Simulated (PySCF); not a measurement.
## HfSi2H6SO4

HfSi2H6SO4 is a silylene (divalent Si1, bonded to 1 O + 1 S), neutral, singlet. The structure, one conformer, was relaxed in the gas phase by PBE0-D3(BJ)/def2-SVP. No frequency run checks that it is a minimum.

SMILES: [OH][Hf]([OH])([OH])[O][Si]S[SiH3]

```xyz
14

Si   -1.287    2.514   -0.461
S    -1.557    2.554    1.718
Si   -0.880    0.603    2.302
O    -0.585    1.032   -0.690
Hf    0.530   -0.509   -1.278
O     0.545   -0.529   -3.201
O    -0.230   -2.141   -0.596
O     2.315   -0.236   -0.616
H    -0.970    0.551    3.791
H    -1.735   -0.476    1.728
H     0.542    0.357    1.912
H     0.643   -0.558   -4.149
H    -0.509   -2.984   -0.248
H     3.171   -0.194   -0.198
```
Atoms count from 1 in this order.

Shieldings: GIAO PBE0/pcSseg-1, def2-SVP on Hf; none for Hf. Shifts are against computed references at the same level: H TMS (σ 31.27 ppm), Si TMS (σ 352.0 ppm).

Q: Give the isotropic shieldings and shifts of the distinct atoms.

A: 
```
     atoms    bonded to  σ (ppm)  δ (ppm)
       Si1    1 O + 1 S    117.2    234.8
        S2         2 Si    449.8        -
       Si3    1 S + 3 H    417.0    -65.0
        O4  1 Hf + 1 Si    -47.1        -
        O6   1 Hf + 1 H    178.5        -
        O7   1 Hf + 1 H    176.0        -
        O8   1 Hf + 1 H    173.5        -
H9 H10 H11         1 Si    26.58     4.69
       H12          1 O    28.83     2.44
       H13          1 O    28.89     2.38
       H14          1 O    28.74     2.53
```

Values are those of this one static structure, with the three H of a rotating XH3 group averaged; atoms that internal rotation interchanges would show their mean in an NMR spectrum.

Q: By wB97X-D/def2-SVP (TDDFT singlets, Tamm-Dancoff triplets), where does absorption start?

A: The lowest singlet lies at 3.83 eV (f 0.032), the strongest of the first 6 at 5.99 eV (f 0.123), the lowest triplet at 2.56 eV.

Shieldings and excitations lack spin-orbit coupling, which matters at and next to atoms heavier than Zn. Atoms past Kr carry effective core potentials. Without diffuse functions high-lying states come out too high.

The 2 runs behind this took 2.6 min in all, one thread each of Arm Neoverse N1 on a shared host, launched as `OMP_NUM_THREADS=1 python cluster_run.py task.json out`.
